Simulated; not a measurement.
Bk82+, 15 electrons, occupied as [Ne] 3s2 3p3 (the NIST ground configuration).

Method: Dirac Kohn-Sham, BLYP, spin-unpolarised, spherical densities, finite nucleus; open shells fill j = l - 1/2 first; Fermi nuclear charge, rms radius 5.82 fm (estimated from 0.836 A^(1/3) + 0.57 fm); computed with a radial shooting solver on a logarithmic mesh with Libxc functionals.

Energy parts (hartree):
total: -23018.4452
kinetic: 30988.2698
electron-nucleus: -55519.6226
Hartree: 1754.6758
exchange-correlation: -241.7682

Orbitals (lengths in bohr, moments of r in powers of bohr; r(max) is where P^2 peaks; r(90%) holds 90 % of the orbital's charge):
orbital  occ.  eigenvalue (hartree)    r(max)  r(90%)  <1/r>
1s1/2       2             -5134.201  0.007360  0.0235  135.1
2s1/2       2             -1205.219   0.04451  0.0818  34.94
2p1/2       2             -1178.728   0.03120  0.0704  34.89
2p3/2       4             -991.2891   0.04066  0.0843  24.51
3s1/2       2             -482.5910    0.1216   0.187  13.58
3p1/2       2             -472.7810    0.1115   0.178  13.49
3p3/2       1             -421.7189    0.1281   0.200  10.62

The highest occupied level is 3p3/2 at -11475.6 eV. Summed over all electrons, <r^2> = 0.1156 bohr^2, which gives a Langevin (diamagnetic) susceptibility term of -0.0916 x 10^-6 cm^3/mol. The electron density at the nucleus is 9.41e+06 e/bohr^3. For comparison, the ionisation energy in NIST's Atomic Spectra Database is 11550 eV (theoretical). In exact Kohn-Sham theory the highest level is minus the ionisation energy, but local and semilocal functionals leave it too shallow, through self-interaction and a potential that decays too fast; potentials with the right tail come closer. The density falls to 0.001 e/bohr^3 at r = 0.41 bohr.

Beside tabulated values, note that spin-unpolarised runs miss the spin-polarisation part of the exchange energy of open shells.

Run time: the calculation behind this took 0.06 s on one thread (processor not recorded).
